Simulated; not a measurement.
Ionisation ladder of nobelium, from No46+ to No67+. Each ion is in the ground configuration listed by NIST, and IE = E(next ion) - E(this ion). All-electron calculation, scalar-relativistic Kohn-Sham, SCAN, spin-polarised, spherical densities, finite nucleus; open shells are filled with parallel spins first (spin-orbit coupling, left out, can overturn this in heavy ions); meta-GGA in the generalised Kohn-Sham scheme; Fermi nuclear charge, rms radius 5.9 fm (estimated from 0.836 A^(1/3) + 0.57 fm). Program: a radial shooting solver on a logarithmic mesh with Libxc functionals.

species      configuration  IE, Delta-SCF (eV)  -e(HOMO) (eV)     HOMO  IE, NIST (eV)    kind  error (eV)
No46+       [Kr] 4d10 4f10              2403.7         2365.1  4f down           2290  theory      +113.7
No47+        [Kr] 4d10 4f9              2483.4         2444.5  4f down           2380  theory      +103.4
No48+        [Kr] 4d10 4f8              2563.9         2524.7  4f down           2470  theory       +93.9
No49+        [Kr] 4d10 4f7              2672.3         2631.7    4f up           2570  theory      +102.3
No50+        [Kr] 4d10 4f6              2756.3         2715.4    4f up           2680  theory       +76.3
No51+        [Kr] 4d10 4f5              2841.1         2799.9    4f up           2760  theory       +81.1
No52+        [Kr] 4d10 4f4              2926.8         2885.1    4f up           2860  theory       +66.8
No53+        [Kr] 4d10 4f3              3013.1         2971.2    4f up           2950  theory       +63.1
No54+        [Kr] 4d10 4f2              3100.1         3057.9    4f up           3050  theory       +50.1
No55+        [Kr] 4d10 4f1              3187.8         3145.3    4f up           3140  theory       +47.8
No56+            [Kr] 4d10              3671.8         3634.7       4d           3627  theory       +44.8
No57+             [Kr] 4d9              3752.9         3715.7  4d down           3705  theory       +47.9
No58+             [Kr] 4d8              3834.3         3797.0  4d down           3790  theory       +44.3
No59+             [Kr] 4d7              3915.7         3878.4  4d down           3878  theory       +37.7
No60+             [Kr] 4d6              3997.2         3959.8  4d down           3962  theory       +35.2
No61+             [Kr] 4d5              4107.7         4069.1    4d up           4045  theory       +62.7
No62+             [Kr] 4d4              4192.1         4153.3    4d up           4234  theory       -41.9
No63+             [Kr] 4d3              4276.6         4237.8    4d up           4320  theory       -43.4
No64+             [Kr] 4d2              4361.3         4322.3    4d up           4413  theory       -51.7
No65+             [Kr] 4d1              4445.7         4406.9    4d up           4500  theory       -54.3
No66+                 [Kr]              4994.4         4957.6       4p           4850  theory      +144.4
No67+    [Ar] 3d10 4s2 4p5              5076.6         5040.3  4p down           4930  theory      +146.6

Reference values: NIST Atomic Spectra Database (exp. = measured, semi-emp. = semi-empirical, theory = theoretical value adopted there). The ionisation energy per charge of the ion left behind rises most, in proportion, at No56+ ([Kr] 4d10), from 56.925 to 64.417 eV. Open shells are spherical and high-spin; term and fine-structure splittings are not resolved. Spin-orbit splitting is averaged out at the scalar-relativistic level.

Time and hardware: 23 timed runs behind this needed 0.18 to 0.22 s of wall time each (median 0.2 s), on one thread (processor not recorded).
